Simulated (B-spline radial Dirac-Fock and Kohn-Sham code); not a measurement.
**Auger decay of the 3d5/2 hole in Am**

System: the Am atom, configuration [Rn] 5f9 (an excited configuration).

The computed values come from a radial finite-basis atomic code: independent-particle radiative and Coulomb Auger rates from relativistic LDA hole-state orbitals, with Dirac-Fock energies. Kinetic energies are configuration averages from the vacuum level; the two-hole energies are estimated from single-hole states.

```
transition  kinetic energy (eV)  width (meV)  share (%)
   M5-N1N5               1410.8          120        3.1
   M5-N2N5               1587.6          122        3.2
   M5-N3N5               1870.9          174        4.5
   M5-N4N5               2150.1          252        6.6
   M5-N5N5               2201.8          277        7.2
   M5-N4N7               2537.0          155        4.0
   M5-N5N6               2575.1          240        6.2
   M5-N5N7               2590.8          390       10.1
   M5-N6N7               2961.3          688       17.9
   M5-N7N7               2975.5          469       12.2
```

The listed channels hold 75 % of the non-radiative rate. Summed by principal shells, of 3.85 eV in all: MNN 81.6 %, MNO 16.8 %, MOO 1.0 %, MNP 0.6 %.
